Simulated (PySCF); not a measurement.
HCo(CO)4, C4HCoO4 (singlet state).
Bonds: O1–C2 (triple), C2–Co3, Co3–C4, C4–O5 (triple), Co3–C6, C6–O7 (triple), Co3–C8, C8–O9 (triple). Hydrogens: H10 on Co3.

Computed, not measured: PBE0-D3(BJ)/def2-TZVP geometry optimisation, gas phase in PySCF.

Task: List the bond lengths and angles at this level.

Result: 
| bond | length (Å) |
| --- | --- |
| O1≡C2 | 1.133 |
| C2–Co3 | 1.792 |
| Co3–C4, Co3–C6, Co3–C8 | 1.783 |
| C4≡O5, C6≡O7, C8≡O9 | 1.135 |
| Co3–H10 | 1.473 |

Bonds in one row agree within 0.01 Å and their mean is given. A selection of angles:
| angle | degrees |
| --- | --- |
| O1–C2–Co3 | 179.8 |
| C2–Co3–C4 | 99.0 |
| C4–Co3–C6 | 117.5 |
| Co3–C4–O5 | 176.9 |

Co3 (cobalt bonded to 4 C and H) is trigonal bipyramidal (τ5 = (β − α)/60° = 1.03 from the two widest angles, 179.6° and 117.9° (0 for a square pyramid, 1 for a trigonal bipyramid)). All 4 C–O bonds measure 1.133 to 1.135 Å.

Point group: C3v (every atom within 0.08 Å of its image). Whether it is a minimum is left open (no frequencies). Geometry: PBE0-D3(BJ)/def2-TZVP; no solvent, vibrations or thermal averaging.
The closed-shell solution of the metal species wasn't tested for stability.

The PBE0-D3(BJ)/def2-TZVP geometry optimisation behind this (10 atoms in its input) needed 3.3 min (wall time) on one thread of AMD EPYC 9R45, with a peak memory of 1.8 GiB. The host was shared, so the time is rough.
